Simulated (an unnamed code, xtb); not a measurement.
**Ligand exchange: C2H9NSi + C4H10O → C2H8OSi + C4H11N**

Species: C2H9NSi `CC[SiH2]N`, singlet; C4H10O (tert-butanol) `CC(C)(C)O`, singlet; C2H8OSi `CC[SiH2]O`, singlet; C4H11N (tert-butylamine) `CC(C)(C)N`, singlet. The partners trade NH2 for OH: Si–NH2 and C–OH bonds give way to Si–OH and C–NH2.

Shapes, held fixed at every level: PBE0-D4/def2-TZVP. Flexible molecules stand in one conformer, not always the lowest. Programs: unnamed code, xtb 6.7.1. Electronic energies: no zero-point or thermal term.

```tsv
level	kind	ΔE (kJ/mol)	less CCSD(T)/CBS estimate
GFN2-xTB	semi-empirical	-71.8	-23.7
PBE-D4/def2-TZVPP	GGA	-42.5	+5.6
PBE0-D4/def2-TZVPP	global hybrid	-43.7	+4.4
wB97X-V/def2-TZVPP	range-separated hybrid	-44.3	+3.8
B2PLYP/def2-TZVPP	double hybrid	-46.2	+1.9
CCSD/def2-SVP	coupled cluster or CI	-44.3	+3.8
CCSD(T)/def2-TZVPP	coupled cluster or CI	-48.3	-0.2
CCSD(T)/CBS estimate	coupled cluster or CI	-48.1	0.0
```

The highest level, CCSD(T)/CBS estimate, gives ΔE = -48.1 kJ/mol; the levels span -71.8 to -42.5. The column of differences is taken from that level and isn't an error. No measured value is set beside it here. The CBS estimate extrapolates MP2 from def2-TZVPP and def2-QZVPP and adds CCSD(T) − MP2 in the triple-zeta set, cores frozen.

The unnamed code was a development build.
